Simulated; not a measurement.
Input (PBE/def2-TZVP):

Input:
```yaml
crystal:
  periodic: [false, false, false]
  atoms:
    - {symbol: C, position_ang: [-2.84577073, -0.28901947, -0.32232775]}
    - {symbol: C, position_ang: [-1.43655059, -0.60945325, -0.81149558]}
    - {symbol: C, position_ang: [-0.35157530, 0.02963427, 0.05162817]}
    - {symbol: C, position_ang: [1.05403071, -0.28896439, -0.43486690]}
    - {symbol: C, position_ang: [2.16277917, 0.31655487, 0.38058882]}
    - {symbol: O, position_ang: [2.00791705, 1.00843288, 1.35340048]}
    - {symbol: H, position_ang: [-2.99654218, -0.64537817, 0.69931474]}
    - {symbol: H, position_ang: [-3.60354036, -0.75589679, -0.95387814]}
    - {symbol: H, position_ang: [-3.02612622, 0.78845017, -0.32515462]}
    - {symbol: H, position_ang: [-1.29335332, -1.69506198, -0.82958070]}
    - {symbol: H, position_ang: [-1.32273064, -0.27125286, -1.84689134]}
    - {symbol: H, position_ang: [-0.45684970, -0.30333811, 1.08747631]}
    - {symbol: H, position_ang: [-0.48609788, 1.11421203, 0.07463772]}
    - {symbol: H, position_ang: [1.23326316, -1.37218177, -0.46186060]}
    - {symbol: H, position_ang: [1.20410469, 0.04102066, -1.47159276]}
    - {symbol: H, position_ang: [3.18705644, 0.07945161, 0.01916499]}
basis:
  gaussian:
    orbitals: def2-TZVP
hamiltonian:
  xc: {name: PBE}
relax: {f_tol: 0.003, max_steps: 100}
```

End of the output:

```
mean field -7388.35130278 eV, -271.5169023729 hartree, gradient 1.8e-5 eV, S^2 0.000000; 0 other end points of the search recorded, 0 dependent functions left out
the calculation of the forces begins
reference -7388.35135167 eV, -271.5169041694 hartree; 24, 24 occupied and 222, 222 virtual orbitals, 1491 factors
relax step   6: F+E_penalty+E_count = -7388.35130278 eV  Δ(F+E_penalty+E_count) = -3.261e-6 eV  max|allowed force component| = 9.352e-4 eV/Å  Δτ_max = 0.0008 Å  (33 SCF iters, accepted)
integrals: 0.17 GiB planned
1491 factors; their error is unknown
0.33 GiB of the device are held for the grids
1.27 GiB of device memory are held for the factors and their scratch space
mean field: 1.18 GiB planned
mean field -7388.35130278 eV, -271.5169023729 hartree, gradient 1.8e-5 eV, S^2 0.000000; 1 other end points of the search recorded, 0 dependent functions left out
the calculation of the forces begins
reference -7388.35135167 eV, -271.5169041694 hartree; 24, 24 occupied and 222, 222 virtual orbitals, 1491 factors
Total energy: -7388.35135167 eV, -271.5169041694 hartree
Atom 0 at    -2.854249    -0.290307    -0.323884 Å, force     0.000766    -0.000170    -0.000260 eV/Å
Atom 1 at    -1.441351    -0.609873    -0.811944 Å, force    -0.000503     0.000116     0.000177 eV/Å
Atom 2 at    -0.352462     0.029966     0.052119 Å, force     0.000669    -0.000042    -0.000078 eV/Å
Atom 3 at     1.057763    -0.286439    -0.431440 Å, force    -0.000540     0.000561     0.000801 eV/Å
Atom 4 at     2.172029     0.318490     0.383030 Å, force     0.000935    -0.000059    -0.000109 eV/Å
Atom 5 at     2.021786     1.016705     1.364577 Å, force    -0.000649    -0.000121    -0.000150 eV/Å
Atom 6 at    -3.009480    -0.648884     0.705166 Å, force    -0.000089     0.000049    -0.000068 eV/Å
Atom 7 at    -3.617336    -0.760863    -0.960430 Å, force     0.000035     0.000067     0.000093 eV/Å
Atom 8 at    -3.039267     0.794766    -0.326321 Å, force    -0.000087    -0.000083     0.000026 eV/Å
Atom 9 at    -1.296376    -1.704182    -0.832026 Å, force     0.000047     0.000029    -0.000102 eV/Å
Atom 10 at    -1.325953    -0.270697    -1.856251 Å, force     0.000050    -0.000105    -0.000006 eV/Å
Atom 11 at    -0.458730    -0.303449     1.097400 Å, force    -0.000049     0.000164     0.000041 eV/Å
Atom 12 at    -0.488173     1.123582     0.077787 Å, force    -0.000046    -0.000015     0.000169 eV/Å
Atom 13 at     1.243507    -1.378034    -0.463220 Å, force    -0.000008    -0.000061    -0.000230 eV/Å
Atom 14 at     1.214210     0.041909    -1.477768 Å, force    -0.000006    -0.000198    -0.000132 eV/Å
Atom 15 at     3.204096     0.074518     0.011768 Å, force    -0.000524    -0.000134    -0.000172 eV/Å
Dipole moment:    -0.100883    -0.315287    -0.438356 e Å
```
